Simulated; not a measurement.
Results of a calculation; reference values are marked as such.
Neutral phosphorus, 15 electrons, occupied as [Ne] 3s2 3p3.

Code: a radial shooting solver on a logarithmic mesh with Libxc functionals. Model: non-relativistic Kohn-Sham, TPSS, spin-polarised, spherical densities, point nucleus; open shells are filled with parallel spins first; meta-GGA in the generalised Kohn-Sham scheme.

Energy parts (hartree):
| part | energy |
|---|---|
| total | -341.29632 |
| kinetic | 340.83211 |
| electron-nucleus | -812.43582 |
| Hartree | 153.51282 |
| exchange-correlation | -23.20543 |

Orbitals (lengths in bohr, moments of r in powers of bohr; r(max) is where P^2 peaks; r(90%) holds 90 % of the orbital's charge):
| orbital | occ. | eigenvalue (hartree) | r(90%) | <r^4> | r(max) | <r^2> |
|---|---|---|---|---|---|---|
| 1s up | 1 | -76.62492 | 0.185 | 0.0005435 | 0.06804 | 0.01451 |
| 1s down | 1 | -76.61284 | 0.185 | 0.0005432 | 0.06804 | 0.01451 |
| 2s up | 1 | -6.40452 | 0.817 | 0.1912 | 0.4192 | 0.3229 |
| 2s down | 1 | -6.39372 | 0.816 | 0.1899 | 0.4195 | 0.3225 |
| 2p up | 3 | -4.58367 | 0.812 | 0.1930 | 0.3538 | 0.2963 |
| 2p down | 3 | -4.56775 | 0.811 | 0.1905 | 0.3542 | 0.2955 |
| 3s up | 1 | -0.55561 | 2.88 | 29.26 | 1.582 | 4.177 |
| 3s down | 1 | -0.43734 | 2.97 | 33.76 | 1.580 | 4.386 |
| 3p up | 3 | -0.23607 | 3.62 | 76.34 | 1.808 | 6.358 |
| 3p down | 0 | -0.13466 | 4.10 | 127.4 | 1.893 | 7.839 |

The highest occupied level is 3p up at -6.424 eV. Virial ratio -V/T = 2.00136. The electron density at the nucleus is 2189 e/bohr^3. The density falls to 0.001 e/bohr^3 at r = 4.20 bohr.

The calculation behind this needed 0.13 s (wall time) on one thread (processor not recorded).
